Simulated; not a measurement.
PBE exchange is replaced step by step with exact exchange (0 % is PBE, 25 % PBE0; no dispersion term), basis def2-SVP. System: FeSi₁₇H₂₄. The state is a singlet with charge 0. Geometry: PBE-D4/def2-SVP.

Geometry of the singlet:

Cartesian coordinates in Å:
```
Si 2.8138 1.5297 -2.6377
Si -0.6087 -0.8335 -3.4455
Si 0.5537 -1.2123 4.0239
Si -0.7475 -3.0046 -0.2831
Si 1.1990 -0.2773 0.1590
Si -0.8979 2.3531 -1.4620
Si -1.8789 0.8150 1.9138
Si -3.5080 -0.4274 -0.9092
Si 3.2417 0.7204 -0.4627
Si 2.1355 -0.2956 2.7082
Si 0.6331 -1.7138 -1.6577
Si 0.9887 3.0245 -2.7131
Si -2.1517 0.6574 -2.4984
Si 0.1756 -2.8521 1.8543
Si -0.9586 0.5255 4.1288
Si -2.1449 -1.4044 0.7657
Si -0.1102 1.6780 0.6417
Fe -0.1158 -0.5103 1.9226
H 4.0218 2.2556 -3.1807
H 2.5512 0.3449 -3.5317
H -1.3202 -1.9610 -4.1534
H 0.2461 -0.1098 -4.4552
H 0.3826 -2.4184 4.9104
H -1.4447 -4.2230 -0.8486
H -1.7764 3.5646 -1.2456
H -3.2782 1.3695 1.9469
H -4.2547 -1.5492 -1.5920
H -4.5252 0.5599 -0.3852
H 4.3439 -0.3087 -0.5337
H 3.6844 1.8388 0.4463
H 3.2694 -1.1977 2.3029
H 2.6367 1.0881 3.0260
H 1.8498 -2.4711 -2.1391
H 0.5923 3.2713 -4.1490
H 1.4692 4.3352 -2.1365
H -2.9878 1.3082 -3.5762
H 1.5880 -3.3724 2.0469
H -0.7088 -3.7295 2.7205
H -2.1878 0.1956 4.9366
H -0.3748 1.8453 4.5539
H -3.0981 -2.1590 1.6680
H 0.7026 2.7502 1.3201
```

Single mean-field runs in def2-SVP are fitted with def2-universal-jkfit. The restricted singlet is unstable towards broken spin symmetry in Hartree–Fock (as tested in another run); at PBE-D4/def2-SVP, PBE with 5 % exact exchange/def2-SVP, PBE with 10 % exact exchange/def2-SVP, PBE with 15 % exact exchange/def2-SVP and others this wasn't settled.

```json
{"exact exchange (%)": "0", "HOMO (eV)": "-4.98", "LUMO (eV)": "-3.74", "gap (eV)": "1.24"}
{"exact exchange (%)": "5", "HOMO (eV)": "-5.20", "LUMO (eV)": "-3.58", "gap (eV)": "1.62"}
{"exact exchange (%)": "10", "HOMO (eV)": "-5.38", "LUMO (eV)": "-3.41", "gap (eV)": "1.97"}
{"exact exchange (%)": "15", "HOMO (eV)": "-5.55", "LUMO (eV)": "-3.23", "gap (eV)": "2.32"}
{"exact exchange (%)": "25", "HOMO (eV)": "-5.89", "LUMO (eV)": "-2.86", "gap (eV)": "3.03"}
{"exact exchange (%)": "35", "HOMO (eV)": "-6.23", "LUMO (eV)": "-2.51", "gap (eV)": "3.72"}
{"exact exchange (%)": "50", "HOMO (eV)": "-6.72", "LUMO (eV)": "-2.07", "gap (eV)": "4.65"}
```

Timing: 7 timed runs behind this (inputs of 42 atoms) needed 7 to 9.5 s of wall time each (median 9.5 s), on one NVIDIA H100 GPU, with 2 threads of AMD EPYC 7R13. Among them: PBE-D4/def2-SVP single point, 7.5 s. Launch command: `dft run in.yaml --threads 2 --pin off --events-out ev --progress --plain --max-ram 32768MiB --backend cuda --devices 0, --max-vram 18GiB`. The hosts and some GPUs were shared with other jobs. The program was a development build.
